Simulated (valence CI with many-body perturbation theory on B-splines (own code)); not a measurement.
The numbers below are computed, except where a source is named.
**Basis-set convergence for Fm XCV**

Method: valence CI with perturbative core correlation (CI+MBPT): four valence electrons over a frozen Dirac-Fock core [He], radial functions for each j: 9 s, 9 p, 8 d, 6 f, 3 g, 1 h, with the one-electron correlation potential Σ1 (screened to all orders), the two-electron term Σ2, the three-electron term Σ3, Breit, model QED; selected single and double excitations, second order for the rest, scaled by the run's own slope (own B-spline code, finite nucleus).

No measured spectrum was set against this ion. As an estimate, large intervals hold to a few tenths of a per cent, small ones and those within an open d or f shell to about a per cent.

The reference run has the lowest level (2s^2 2p1/2^2) J=0 and an ionisation energy of 38436.2 eV. Its largest variational space holds 20000 state functions.

Levels are named by their leading jj configuration (3d3/2^4 stands for four electrons in 3d with j = 3/2), which in mixed levels can hold well under half, so a name can repeat and another be missing. Letters in brackets count levels of one name in rising energy.

Changed runs:
A. basis 6 s, 6 p, 5 d, 3 f, 1 g
B. basis 5 s, 5 p, 4 d, 2 f

Excitation energies of the reference run in Ry, and shifts in cm⁻¹:

| Level | Reference | A | B |
| --- | --- | --- | --- |
| (2s^2 2p1/2 2p3/2) J=1 | 446.82 | +780 | +567 |
| (2s^2 2p1/2 2p3/2) J=2 | 447.86 | +1052 | +1125 |
| (2s 2p1/2^2 2p3/2) J=2 | 484.17 | +664 | -50 |
| (2s 2p1/2^2 2p3/2) J=1 | 494.21 | +664 | +215 |
| (2s^2 2p3/2^2) J=2 | 899.91 | +1343 | +1049 |
| (2s^2 2p3/2^2) J=0 | 907.26 | +1140 | +987 |
| (2s 2p1/2 2p3/2^2) J=2 [a] | 928.70 | +991 | -34 |
| (2s 2p1/2 2p3/2^2) J=3 | 931.94 | +1720 | +1140 |
| (2s 2p1/2 2p3/2^2) J=0 | 940.71 | +726 | -10 |
| (2s 2p1/2 2p3/2^2) J=1 [a] | 943.15 | +1402 | +795 |
| (2s 2p1/2 2p3/2^2) J=2 [b] | 943.27 | +1529 | +1206 |
| (2s 2p1/2 2p3/2^2) J=1 [b] | 943.85 | +1336 | +755 |
| Ionisation energy (eV) | 38436.2 | +0.13 | +0.049 |

Run times: 3 timed runs behind this needed 4 to 14 s of wall time each, on one thread of Arm Neoverse V2. The hosts were shared with other jobs.
